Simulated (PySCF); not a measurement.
A series of related molecules.

All values: B3LYP/def2-SVPD (PySCF) at PBE0-D3(BJ)/def2-SVP geometries, gas phase, one conformer each. Core orbitals are frozen in the response; Δα² is half the sum of the squared differences of the principal polarisabilities.

Question: Rank by mean static polarisability, lowest first.
A. `C1CCCN1BNB`
B. `BNBCOC`
C. `BNBB(Cl)Cl`
D. `BNBCl`
E. `BNBCC`
F. `BNBC(C)(C)C`

Answer: D (7.84 Å³), E (9.48 Å³), B (10.34 Å³), C (11.66 Å³), F (13.14 Å³), A (13.73 Å³).

Question: Rank by HOMO energy, highest first.
A. `BNBB(Cl)Cl`
B. `BNBCC`
C. `BNBCOC`
D. `BNBC(C)(C)C`
E. `BNBN1CCCC1`
F. `N(B)BCl`

Answer: E (-6.58 eV), C (-7.51 eV), D (-7.92 eV), A (-8.12 eV), B (-8.41 eV), F (-8.78 eV).

Question: Rank by dipole moment, lowest first.
A. `[BH2:1][NH:2][BH:3][N:4]1[CH2:5][CH2:6][CH2:7][CH2:8]1` with B1–N2–B3–N4 -17°, N2–B3–N4–C5 180°, B3–N4–C5–C6 -171°, N4–C5–C6–C7 -32°, C5–C6–C7–C8 40°, C6–C7–C8–N4 -33°
B. `[BH2:1][NH:2][BH:3][CH2:4][O:5][CH3:6]` with B1–N2–B3–C4 -179°, N2–B3–C4–O5 -1°, B3–C4–O5–C6 178°
C. `[BH2:1][NH:2][BH:3][CH2:4][CH3:5]` with B1–N2–B3–C4 -179°, N2–B3–C4–C5 -1°
D. `[BH2:1][NH:2][BH:3][C:4]([CH3:5])([CH3:6])[CH3:7]` with B1–N2–B3–C4 180°
E. `[BH2:1][NH:2][BH:3][Cl:4]` with B1–N2–B3–Cl4 180°

Answer: E (1.02 D), D (1.46 D), C (1.63 D), A (1.83 D), B (2.18 D).

All values together:

| SMILES | formula | μ (D) | HOMO (eV) | LUMO (eV) | α (Å³) | Δα (Å³) | electrons | α per electron (Å³) | ΔSCF removal energy (eV) |
| --- | --- | --- | --- | --- | --- | --- | --- | --- | --- |
| BNBCOC | C2H9B2NO | 2.18 | -7.51 | -1.23 | 10.34 | 4.41 | 46 | 0.225 | 9.93 |
| BNBB(Cl)Cl | B3Cl2H4N | 2.18 | -8.12 | -1.93 | 11.66 | 1.80 | 60 | 0.194 | 10.30 |
| BNBC(C)(C)C | C4H13B2N | 1.46 | -7.92 | -1.26 | 13.14 | 3.73 | 54 | 0.243 | 9.92 |
| BNBCC | C2H9B2N | 1.63 | -8.41 | -1.20 | 9.48 | 3.83 | 38 | 0.249 | 10.58 |
| BNBN1CCCC1 | C4H12B2N2 | 1.83 | -6.58 | -0.64 | 13.73 | 5.70 | 60 | 0.229 | 8.57 |
| BNBCl | B2ClH4N | 1.02 | -8.78 | -1.67 | 7.84 | 4.42 | 38 | 0.206 | 11.25 |

Conformers: `[BH2:1][NH:2][BH:3][CH2:4][O:5][CH3:6]` with B1–N2–B3–C4 -179°, N2–B3–C4–O5 -1°, B3–C4–O5–C6 178°; `[BH2:1][NH:2][BH:3][B:4]([Cl:5])[Cl:6]` with B1–N2–B3–B4 0°; `[BH2:1][NH:2][BH:3][C:4]([CH3:5])([CH3:6])[CH3:7]` with B1–N2–B3–C4 180°; `[BH2:1][NH:2][BH:3][CH2:4][CH3:5]` with B1–N2–B3–C4 -179°, N2–B3–C4–C5 -1°; `[BH2:1][NH:2][BH:3][N:4]1[CH2:5][CH2:6][CH2:7][CH2:8]1` with B1–N2–B3–N4 -17°, N2–B3–N4–C5 180°, B3–N4–C5–C6 -171°, N4–C5–C6–C7 -32°, C5–C6–C7–C8 40°, C6–C7–C8–N4 -33°; `[BH2:1][NH:2][BH:3][Cl:4]` with B1–N2–B3–Cl4 180°.

Question: By how much does the ΔSCF value exceed −ε(HOMO) over the species that have both?

Answer: By 2.00 to 2.47 eV, 2.20 eV on average, over 6 species.

Time and hardware: 6 timed runs behind this (TDDFT B3LYP/def2-SVPD; inputs of 8 to 20 atoms) needed 41 s to 6.2 min of wall time each (median 4.1 min), on one thread of various Arm Neoverse and Intel Xeon processors. The hosts were shared with other jobs.
